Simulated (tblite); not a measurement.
C₃H₉OSi, charge +1, singlet, at a GFN2-xTB geometry (a state made from the parent by changing its charge); GFN1-xTB run with tblite 0.6.0.

Input for tblite:
```
$ tblite run mol.xyz --method gfn1 --charge 1 --spin 0 --spin-polarized --json tblite.json --no-restart

# file mol.xyz
14

C      1.40616693    -1.59921374    -0.31995285
C      1.79401661    -0.14021016    -0.21264551
O      0.68443354     0.70445607     0.06635947
Si    -0.85297082     0.90410602     0.23976636
C     -2.17600773    -0.40790840     0.05387261
H      2.29402823    -2.18794393    -0.53168011
H      0.69386912    -1.74957003    -1.12767145
H      0.97746640    -1.95207760     0.61484917
H      2.51029938     0.01941148     0.59779937
H      2.23076094     0.22188191    -1.14742228
H     -0.98918315     2.30504349     0.55186372
H     -2.53508052    -0.47107097    -0.97637970
H     -1.81174237    -1.40148815     0.33119651
H     -3.04934977    -0.19332543     0.67219459
```

Question: Predict the main parts of the log of this tblite run.

Answer: 
```
xTB calculator
 | screened Coulomb repulsion
 | Coulomb electrostatics
 |  * isotropic Klopman-Ohno-Mataga-Nishimoto electrostatics
 |  * onsite third-order electrostatics
 | DFT-D3(BJ) dispersion correction
 | Interactions (1)
 | [1] spin polarization

halogen bonding energy    0.0000000000000E+00 Eh
repulsion energy          2.0481215543837E-01 Eh
dispersion energy        -4.7202186175703E-03 Eh
interaction energy        0.0000000000000E+00 Eh
number of electrons       3.0000000000000E+01 e
integral cutoff           2.8146159136829E+01 bohr

------------------------------------------------------------
  cycle        total energy    energy error   density error
------------------------------------------------------------
      1     -17.13697532894  -1.7337067E+01   4.1442413E-01
      2     -17.35732359288  -2.2034826E-01   2.2104104E-01
      3     -17.34504912640   1.2274466E-02   9.5524577E-02
      4     -17.36122987787  -1.6180751E-02   2.4830245E-02
      5     -17.36771994924  -6.4900714E-03   6.2221864E-03
      6     -17.36787804299  -1.5809376E-04   4.7125140E-03
      7     -17.36810620665  -2.2816366E-04   1.8972951E-03
      8     -17.36815022113  -4.4014480E-05   2.0150637E-04
      9     -17.36815064868  -4.2754715E-07   6.7312317E-05
     10     -17.36815069661  -4.7925337E-08   1.4160584E-05
------------------------------------------------------------

electronic energy        -1.7568242633428E+01 Eh
total energy             -1.7368150696607E+01 Eh

Post processing:
 | Mayer-Wiberg bond orders

[Info] JSON dump of results written to 'tblite.json'
```
